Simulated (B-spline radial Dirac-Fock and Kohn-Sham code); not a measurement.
## Auger decay of the 2p3/2 hole in Hs⁷⁺

System: Hs⁷⁺, configuration 1s2 2s2 2p6 3s2 3p6 3d10 4s2 4p6 4d10 4f14 5s2 5p6 5d10 5f14 6s2 6p6 6d1 (predicted ground configuration).

These are calculated numbers from a radial atomic solver; the model is a relativistic independent-particle model: LDA orbitals of the hole state, radiative multipoles to third order, Auger rates from the Coulomb interaction with a continuum orbital, Dirac-Fock energies. Kinetic energies are configuration averages from the vacuum level; the two-hole energies are estimated from single-hole states.

```
transition  kinetic energy (eV)  width (meV)  share (%)
   L3-M1M3               8792.5          187        3.3
   L3-M2M3               9267.2          321        5.7
   L3-M3M3              11381.1          313        5.6
   L3-M3M4              12118.1          362        6.5
   L3-M3M5              12500.1          413        7.4
   L3-M4M5              13223.7          906       16.2
   L3-M5M5              13602.4          543        9.7
   L3-M4N5              17533.2          159        2.8
   L3-M5N4              17804.2          191        3.4
   L3-M5N5              17908.0          220        3.9
```

The listed channels hold 65 % of the non-radiative rate. Summed by principal shells, of 5.58 eV in all: LMM 59.8 %, LMN 28.2 %, LMO 6.7 %, LNN 3.0 %, LNO 1.4 %, LMP 0.6 %.
